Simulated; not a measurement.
A nudged elastic band was laid between two geometries of AlH6NO + H2O (12 atoms, charge 0, multiplicity 1).

These are results of RKS B3LYP-D4/cc-pVDZ, not measurements.

| Property | Result |
| --- | --- |
| movable images | 9 |
| climbing image | yes |
| spring | 5.0 eV/Å² |
| optimiser | quadratic models (default) |
| start path | through a guess of the saddle point |
| force threshold | 0.03 eV/Å |
| iteration limit | 60 |
| end points | relaxed |

First end point:

```xyz
12
Properties=species:S:1:pos:R:3
Al 0.196 -1.360 0.306
O 0.664 -0.655 -1.284
H -0.828 -2.586 0.207
H 1.383 -1.347 1.378
H -0.521 1.071 0.449
N -0.923 0.240 0.947
H 0.573 1.044 -1.222
O 0.417 1.938 -0.810
H 0.520 -1.161 -2.092
H -0.869 0.412 1.954
H -1.916 0.188 0.704
H 1.304 2.217 -0.536
```

Last end point:

```xyz
12
Properties=species:S:1:pos:R:3
Al 0.072 -1.324 0.468
O 0.863 -0.573 -1.176
H -0.847 -2.486 -0.137
H 1.320 -1.614 1.416
H -0.308 1.393 -0.038
N -0.864 0.236 1.021
H 0.685 0.456 -1.199
O 0.196 1.813 -0.834
H 0.555 -0.955 -2.011
H -0.685 0.513 1.990
H -1.883 0.193 0.931
H 0.896 2.348 -0.431
```

(1) What changes between the two ends?

(2) What energy profile does the band end with?

(3) What is the geometry of the highest image?

(4) What are the harmonic wavenumbers there?

The band took 15 iterations and about 9 core-minutes.

Results:

(1) Bonds broken: H5–N6, H7–O8. Bonds formed: O2–H7, H5–O8.

(2) The forces met the threshold. The highest image is number 7 of 0 to 10, 0.65 eV above the first end and 0.04 eV above the last; the last end lies 0.61 eV above the first. A vibrational analysis at the climbing image gives one clearly imaginary mode, 786i cm⁻¹: a first-order saddle point. The orbitals stay closed-shell, which can raise the energy where a bond breaks towards radicals; this wasn't checked here.

```csv
image,path coordinate (Å),energy (eV),H5–N6 (Å),H7–O8 (Å),O2–H7 (Å)
0,0.00,0.00,1.05,1.00,1.70
1,0.23,0.00,1.05,1.00,1.70
2,0.47,0.01,1.05,1.00,1.69
3,0.70,0.01,1.05,1.00,1.68
4,0.93,0.04,1.06,1.01,1.62
5,1.17,0.16,1.09,1.03,1.49
6,1.40,0.47,1.22,1.12,1.32
7,1.63,0.65,1.43,1.28,1.15
8,1.77,0.63,1.55,1.40,1.08
9,1.92,0.61,1.65,1.48,1.05
10,2.06,0.61,1.66,1.49,1.04
```

(3) 
```xyz
12
Properties=species:S:1:pos:R:3
Al 0.094 -1.324 0.417
O 0.875 -0.541 -1.154
H -0.913 -2.443 -0.125
H 1.284 -1.649 1.427
H -0.362 1.252 0.052
N -0.823 0.287 0.994
H 0.608 0.576 -1.165
O 0.141 1.727 -0.840
H 0.686 -0.951 -2.009
H -0.612 0.566 1.956
H -1.844 0.236 0.939
H 0.870 2.264 -0.493
```

(4) 786i, 66, 241, 348, 375, 435, 476, 493, 549, 569, 587, 656, 676, 737, 776, 818, 827, 911, 1293, 1494, 1569, 1664, 1731, 1811, 1850, 1870, 3470, 3545, 3780, 3823 cm⁻¹.

Time of the run: 4.6 min on 2 threads of Arm Neoverse V2 (shared host), peak memory 0.21 GiB.
